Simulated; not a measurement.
A geometry relaxed with B3LYP-D3(BJ)/def2-TZVP run with an electronic-structure code, charge 0, multiplicity 1:

```xyz
10

B      1.4397     0.0262     0.2823
C      0.0995    -0.3730    -0.3939
C     -1.1860     0.2928     0.1021
H      2.4626    -0.4545    -0.1054
H      1.4856     0.7994     1.1931
H      0.2211    -0.2318    -1.4784
H      0.0277    -1.4693    -0.3067
H     -1.3388     0.1051     1.1668
H     -2.0685    -0.0706    -0.4286
H     -1.1428     1.3757    -0.0312
```

Task: Write the SMILES and the bond lengths and angles.

Result: `BCC`
Bonded distances (Å): B1–C2 1.553, B1–H4 1.195, B1–H5 1.196, C2–C3 1.530, C2–H6 1.100, C2–H7 1.102, C3–H8 1.092, C3–H9 1.092, C3–H10 1.092. Angles (°): C2–B1–H4 119.6, C2–B1–H5 122.1, H4–B1–H5 118.3, B1–C2–C3 118.2, B1–C2–H6 107.5, B1–C2–H7 106.1, C3–C2–H6 110.9, C3–C2–H7 110.6, H6–C2–H7 102.3, C2–C3–H8 111.0, C2–C3–H9 112.1, C2–C3–H10 111.0, H8–C3–H9 107.7, H8–C3–H10 107.2, H9–C3–H10 107.6.
